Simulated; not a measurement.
Exchange energies: the exact (Fock) value of the Kohn-Sham orbitals and density-functional approximations, as 100 (|E| - |E exact|)/|E exact|, negative where the magnitude is too small. Species: Mc [Rn] 5f14 6d10 7s2 7p3; Ra2+ [Rn]; Rn [Rn]; K [Ar] 4s1; As [Ar] 3d10 4s2 4p3. Calculated with a radial shooting solver on a logarithmic mesh with Libxc functionals: non-relativistic Kohn-Sham, exchange-only B88, spin-polarised, spherical densities, point nucleus. Every spin shell is full or empty, so the densities are truly spherical. Functionals are evaluated on that one density, not self-consistently.

[
 {"functional": "exact (hartree)", "Mc": "-620.405", "Ra2+": "-401.072", "Rn": "-387.315", "K": "-32.6316", "As": "-81.3525"},
 {"functional": "LDA", "Mc": "-3.26", "Ra2+": "-3.69", "Rn": "-3.72", "K": "-7.49", "As": "-5.61"},
 {"functional": "RPBE", "Mc": "-0.27", "Ra2+": "-0.27", "Rn": "-0.27", "K": "-0.04", "As": "-0.01"},
 {"functional": "PW86", "Mc": "-0.54", "Ra2+": "-0.47", "Rn": "-0.45", "K": "+0.43", "As": "+0.23"},
 {"functional": "G96", "Mc": "+0.44", "Ra2+": "+0.43", "Rn": "+0.43", "K": "+0.10", "As": "+0.44"},
 {"functional": "EV93", "Mc": "-0.63", "Ra2+": "-0.59", "Rn": "-0.58", "K": "+0.92", "As": "+0.21"},
 {"functional": "APBE", "Mc": "+0.14", "Ra2+": "+0.18", "Rn": "+0.19", "K": "+0.56", "As": "+0.59"},
 {"functional": "TPSS", "Mc": "-0.54", "Ra2+": "-0.49", "Rn": "-0.48", "K": "+0.17", "As": "+0.06"},
 {"functional": "r2SCAN", "Mc": "-0.29", "Ra2+": "-0.23", "Rn": "-0.22", "K": "+0.01", "As": "+0.08"}
]

Timing: 5 timed runs behind this needed 0.2 to 0.54 s of wall time each (median 0.41 s), on one thread (processor not recorded).
